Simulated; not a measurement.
Two structures of C₃H₁₀Cl₃Si₂, doublet, reached by relaxing down either side of one saddle point (PBE0-D4/def2-TZVP). Energies are electronic, without zero-point energy. Program: an electronic-structure code. Basis: def2-TZVPP and def2-QZVPP. Cores are frozen in the correlated methods; orbitals are unrestricted. Extrapolation: Hartree–Fock as exp(−7.88 √X), correlation as X^−2.97. First:

```xyz
18
angstrom
H 0.8109 -0.4470 0.6343
Si -0.1747 -0.2545 -0.5100
C 0.7099 0.7375 -1.8225
C -1.6625 0.6546 0.1566
C -0.6317 -1.9609 -1.1221
Si 1.6979 0.3476 2.5492
Cl 1.5312 2.2593 1.8088
Cl 3.2030 0.3669 3.9552
Cl -0.0475 -0.1240 3.5222
H 1.5973 0.2126 -2.1839
H 0.0534 0.9173 -2.6788
H 1.0258 1.7066 -1.4300
H -2.3945 0.8223 -0.6388
H -1.3784 1.6264 0.5661
H -2.1495 0.0844 0.9507
H 0.2486 -2.5052 -1.4721
H -1.1009 -2.5494 -0.3302
H -1.3383 -1.8945 -1.9545
```

Second:

```
atom    x (Å)    y (Å)    z (Å)
  H1   2.1385  -0.6394   0.8509
 Si2  -0.2889  -0.0085  -0.3563
  C3   0.7069   0.8155  -1.7061
  C4  -1.9025   0.8607  -0.0081
  C5  -0.4982  -1.8400  -0.6639
 Si6   1.4683   0.0953   1.9427
 Cl7   1.2133   2.1176   1.6759
 Cl8   2.9095   0.0226   3.4272
 Cl9  -0.1319  -0.8351   2.8369
 H10   1.6920   0.3543  -1.8085
 H11   0.1909   0.7185  -2.6675
 H12   0.8463   1.8779  -1.4992
 H13  -2.5559   0.8144  -0.8859
 H14  -1.7335   1.9111   0.2360
 H15  -2.4233   0.3930   0.8296
 H16   0.4695  -2.3387  -0.7555
 H17  -1.0521  -2.3142   0.1482
 H18  -1.0489  -2.0049  -1.5963
```

(1) Which bonds change from the first to the second?

(2) Give the saddle point's structure and its height above each. (To be estimated.)

No T1 diagnostic of these runs exceeds 0.012. ⟨S²⟩ of the unrestricted Hartree–Fock references: 0.75 to 0.77 (a pure state has 0.75).

## Answers

(1) SiCl₃ ([Cl][Si]([Cl])[Cl]) + C₃H₁₀Si (C[SiH](C)C) → C₃H₉Si ([CH3][Si]([CH3])[CH3]) + SiHCl₃ ([Cl][SiH]([Cl])[Cl]); bonds formed: H1–Si6; bonds broken: H1–Si2.

(2) The calculation gives: 0.399 eV above the first and 0.298 eV above the second (CCSD(T) at an estimated basis limit (MP2 extrapolated from triple and quadruple zeta, plus CCSD(T) − MP2 in triple zeta)).
```csv
atom,x (Å),y (Å),z (Å)
H1,1.0503,-0.1016,1.0304
Si2,-0.1286,-0.1972,-0.5828
C3,0.6873,0.7031,-2.0078
C4,-1.6110,0.7380,0.0732
C5,-0.5564,-1.9687,-1.0143
Si6,1.3890,0.3888,2.5277
Cl7,1.2260,2.4342,2.5095
Cl8,3.1999,-0.1093,3.3537
Cl9,-0.0991,-0.3529,3.7295
H10,1.5720,0.1688,-2.3608
H11,-0.0070,0.7980,-2.8500
H12,0.9932,1.7089,-1.7114
H13,-2.3921,0.8117,-0.6909
H14,-1.3345,1.7520,0.3712
H15,-2.0382,0.2362,0.9446
H16,0.3240,-2.5184,-1.3536
H17,-0.9728,-2.4928,-0.1512
H18,-1.3019,-1.9987,-1.8167
```

Radical steps of this kind take place in plasma deposition and etching.

Labels in which every atom is bracketed show which atoms are joined, not bond orders.

For scale, one of the runs: CCSD(T)/def2-TZVPP, 443 basis functions, launched by `dft run in.yaml --threads 11 --pin off --events-out ev --progress --plain --max-ram 174080MiB --backend cuda --devices 0, --max-vram 75GiB`. The run took 61 s on 11 CPU threads of an AMD EPYC 7R13 and one NVIDIA H100 (shared host), with 1.2 GiB of host memory at its peak.
